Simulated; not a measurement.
C2H9GaS (SMILES S.[CH3][GaH][CH3]), singlet, at a GFN2-xTB geometry (such geometries of metal compounds can be far from the true shape), with bond 12-11 at 1.8 times its length; the program with SC-NEVPT2/STO-3G, CASSCF(2,3).

The program was given this input:
Input:
```yaml
crystal:
  periodic: [false, false, false]
  atoms:
    - {symbol: Ga, position_ang: [0.61273617, 0.20179513, -0.16799489]}
    - {symbol: H, position_ang: [1.51978469, -0.99607530, -0.65380355]}
    - {symbol: C, position_ang: [0.93662127, 0.97086935, 1.67144042]}
    - {symbol: H, position_ang: [1.80886993, 1.63138036, 1.69122893]}
    - {symbol: H, position_ang: [1.10915158, 0.19206470, 2.42096396]}
    - {symbol: H, position_ang: [0.07973887, 1.56757904, 2.00461851]}
    - {symbol: C, position_ang: [-0.37889057, 1.21618676, -1.62676846]}
    - {symbol: H, position_ang: [0.28549739, 1.95339657, -2.08691579]}
    - {symbol: H, position_ang: [-1.22993508, 1.78051428, -1.22577633]}
    - {symbol: H, position_ang: [-0.75289591, 0.58677622, -2.44259208]}
    - {symbol: S, position_ang: [-1.35074354, -1.47511521, 0.37774541]}
    - {symbol: H, position_ang: [-3.02978138, 0.13859662, -0.18745783]}
    - {symbol: H, position_ang: [-1.26597788, -1.91316929, -0.87558373]}
basis:
  gaussian:
    orbitals: STO-3G
magnetization: {spin_polarized: false}
correlation: {method: sc_nevpt2, electrons: all, active_space: {window: {electrons: 2, orbitals: 3}}}
```

It wrote (shortened):

```
Functional definition: HF
539 factors; integrals over basis functions are off by at most 9.6e-5 eV
mean field evaluation 1: about -64594.8649 eV, gradient 1.4e1 eV
mean field evaluation 2: about -64594.9666 eV, gradient 1.4e1 eV
mean field evaluation 4: about -64596.0821 eV, gradient 2.4e0 eV
mean field evaluation 8: about -64596.2061 eV, gradient 2.0e-1 eV
mean field -64596.20712965 eV, -2373.8668271327 hartree, gradient 1.1e-6 eV, S^2 0.000000; 0 other end points of the search recorded, 0 dependent functions left out; unrestricted orbitals would lower it
reference -64596.20712965 eV, -2373.8668271327 hartree; 34, 34 occupied and 12, 12 virtual orbitals, 539 factors
state -64599.49020377 eV, -2373.9874778816 hartree
state -64599.49020377 eV, -2373.9874778816 hartree; corrected -64604.27086138 eV, -2374.1631638080 hartree
WARN: 1 active orbitals are nearly empty or full. The corrections depend on them more than the energy does, and are more stable in an active space without them
Total energy: -64604.27086138 eV, -2374.1631638080 hartree
```
